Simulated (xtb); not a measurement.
xtb input (GFN2-xTB):

```bash
xtb mol.xyz --gfn 2 --sp --chrg -1 --uhf 1
```
mol.xyz:
```
3

Hg     0.00000000     0.00000000     0.00000000
Br     0.00000000     0.00000000     2.42485796
Br    -0.00000000    -0.00000000    -2.42485796
```

Output:

```
-----------------------------------------------------------
     |                   =====================                   |
     |                           x T B                           |
     |                   =====================                   |
     |                         S. Grimme                         |
     |          Mulliken Center for Theoretical Chemistry        |
     |                    University of Bonn                     |
      -----------------------------------------------------------

   xtb is free software: you can redistribute it and/or modify it under
   the terms of the GNU Lesser General Public License as published by
   the Free Software Foundation, either version 3 of the License, or
   (at your option) any later version.

   xtb is distributed in the hope that it will be useful,
   but WITHOUT ANY WARRANTY; without even the implied warranty of
   MERCHANTABILITY or FITNESS FOR A PARTICULAR PURPOSE.  See the
   GNU Lesser General Public License for more details.

   Cite this work as:
   * C. Bannwarth, E. Caldeweyher, S. Ehlert, A. Hansen, P. Pracht,
     J. Seibert, S. Spicher, S. Grimme, WIREs Comput. Mol. Sci., 2020, 11,
     e01493. DOI: 10.1002/wcms.1493

   for GFN2-xTB:
   * C. Bannwarth, S. Ehlert and S. Grimme., J. Chem. Theory Comput., 2019,
     15, 1652-1671. DOI: 10.1021/acs.jctc.8b01176
   for GFN1-xTB:
   * S. Grimme, C. Bannwarth, P. Shushkov, J. Chem. Theory Comput., 2017,
     13, 1989-2009. DOI: 10.1021/acs.jctc.7b00118
   for GFN0-xTB:
   * P. Pracht, E. Caldeweyher, S. Ehlert, S. Grimme, ChemRxiv, 2019, preprint.
     DOI: 10.26434/chemrxiv.8326202.v1
   for GFN-FF:
   * S. Spicher and S. Grimme, Angew. Chem. Int. Ed., 2020, 59, 15665-15673.
     DOI: 10.1002/anie.202004239

   for ALPB and GBSA implicit solvation:
   * S. Ehlert, M. Stahn, S. Spicher, S. Grimme, J. Chem. Theory Comput.,
     2021, 17, 4250-4261. DOI: 10.1021/acs.jctc.1c00471

   for ddCOSMO and CPCM-X implicit solvation:
   * M. Stahn, S. Ehlert, S. Grimme, J. Phys. Chem. A,
     2023, XX, XXXX-XXXX. DOI: 10.1021/acs.jpca.3c04382

   for DFT-D4:
   * E. Caldeweyher, C. Bannwarth and S. Grimme, J. Chem. Phys., 2017,
     147, 034112. DOI: 10.1063/1.4993215
   * E. Caldeweyher, S. Ehlert, A. Hansen, H. Neugebauer, S. Spicher,
     C. Bannwarth and S. Grimme, J. Chem. Phys., 2019, 150, 154122.
     DOI: 10.1063/1.5090222
   * E. Caldeweyher, J.-M. Mewes, S. Ehlert and S. Grimme, Phys. Chem. Chem. Phys.
     2020, 22, 8499-8512. DOI: 10.1039/D0CP00502A

   for sTDA-xTB:
   * S. Grimme and C. Bannwarth, J. Chem. Phys., 2016, 145, 054103.
     DOI: 10.1063/1.4959605

   in the mass-spec context:
   * V. Asgeirsson, C. Bauer and S. Grimme, Chem. Sci., 2017, 8, 4879.
[...]
        13                          0.2189984               5.9592
        14                          0.2189984               5.9592
       ...                                ...                  ...
        22                          1.7370001              47.2662
      -------------------------------------------------------------
                  HL-Gap            0.1310089 Eh            3.5649 eV
             Fermi-level           -0.0820084 Eh           -2.2316 eV

 SCC (total)                   0 d,  0 h,  0 min,  0.003 sec
 SCC setup                      ...        0 min,  0.000 sec (  2.498%)
 Dispersion                     ...        0 min,  0.000 sec (  0.562%)
 classical contributions        ...        0 min,  0.000 sec (  0.429%)
 integral evaluation            ...        0 min,  0.001 sec ( 18.514%)
 iterations                     ...        0 min,  0.001 sec ( 46.210%)
 molecular gradient             ...        0 min,  0.001 sec ( 27.837%)
 printout                       ...        0 min,  0.000 sec (  3.679%)

         :::::::::::::::::::::::::::::::::::::::::::::::::::::
         ::                     SUMMARY                     ::
         :::::::::::::::::::::::::::::::::::::::::::::::::::::
         :: total energy              -9.214900417827 Eh    ::
         :: gradient norm              0.129339406258 Eh/a0 ::
         :: HOMO-LUMO gap              3.564933915562 eV    ::
         ::.................................................::
         :: SCC energy                -9.219871746284 Eh    ::
         :: -> isotropic ES            0.114328395665 Eh    ::
         :: -> anisotropic ES         -0.005303880547 Eh    ::
         :: -> anisotropic XC         -0.026773566186 Eh    ::
         :: -> dispersion             -0.002528952514 Eh    ::
         :: repulsion energy           0.004971328457 Eh    ::
         :: add. restraining           0.000000000000 Eh    ::
         :: total charge              -1.000000000000 e     ::
         :::::::::::::::::::::::::::::::::::::::::::::::::::::

           -------------------------------------------------
          |                Property Printout                |
           -------------------------------------------------

    * Orbital Energies and Occupations

         #    Occupation            Energy/Eh            Energy/eV
      -------------------------------------------------------------
         1        2.0000           -0.6749824             -18.3672
         2        2.0000           -0.6731378             -18.3170
         3        2.0000           -0.3339660              -9.0877
         4        2.0000           -0.2539727              -6.9109
         5        2.0000           -0.2529897              -6.8842
         6        2.0000           -0.2529897              -6.8842
         7        2.0000           -0.2396220              -6.5204
         8        2.0000           -0.2396220              -6.5204
         9        1.0000           -0.0731402              -1.9902 (HOMO)
        10                          0.0578687               1.5747 (LUMO)
        11                          0.0578687               1.5747
        12                          0.2167988               5.8994
        13                          0.2189984               5.9592
        14                          0.2189984               5.9592
Note: The following floating-point exceptions are signalling: IEEE_DENORMAL
normal termination of xtb
        15                          0.2253120               6.1311
        16                          0.2253120               6.1311
        17                          0.2253415               6.1319
        18                          0.2253415               6.1319
        19                          0.2475226               6.7354
        20                          0.2475226               6.7354
       ...                                ...                  ...
        22                          1.7370001              47.2662
      -------------------------------------------------------------
                  HL-Gap            0.1310089 Eh            3.5649 eV
             Fermi-level           -0.0820084 Eh           -2.2316 eV

     #   Z          covCN         q      C6AA      α(0)
     1  80 Hg       1.688     0.005   303.493    30.225
     2  35 Br       0.844    -0.502   199.246    22.758
     3  35 Br       0.844    -0.502   199.246    22.758

 Mol. C6AA /au·bohr⁶  :       2081.249605
 Mol. C8AA /au·bohr⁸  :     158993.987822
 Mol. α(0) /au        :         75.741553

Wiberg/Mayer (AO) data.
largest (>0.10) Wiberg bond orders for each atom

 ---------------------------------------------------------------------------
     #   Z sym  total        # sym  WBO       # sym  WBO       # sym  WBO
 ---------------------------------------------------------------------------
     1  80 Hg   1.628 --     2 Br   0.814     3 Br   0.814
     2  35 Br   0.990 --     1 Hg   0.814     3 Br   0.176
     3  35 Br   0.990 --     1 Hg   0.814     2 Br   0.176
 ---------------------------------------------------------------------------

Topologies differ in total number of bonds
Writing topology from bond orders to xtbtopo.mol

molecular dipole:
                 x           y           z       tot (Debye)
 q only:        0.000       0.000       0.000
   full:       -0.000      -0.000       0.000       0.000
molecular quadrupole (traceless):
                xx          xy          yy          xz          yz          zz
 q only:       10.551       0.000      10.551       0.000       0.000     -21.102
  q+dip:       20.930       0.000      20.930      -0.000       0.000     -41.860
   full:       20.891       0.000      20.891      -0.000       0.000     -41.782

           -------------------------------------------------
          | TOTAL ENERGY               -9.214900417827 Eh   |
          | GRADIENT NORM               0.129339406258 Eh/α |
          | HOMO-LUMO GAP               3.564933915562 eV   |
           -------------------------------------------------

------------------------------------------------------------------------
------------------------------------------------------------------------
 total:
 SCF:
```
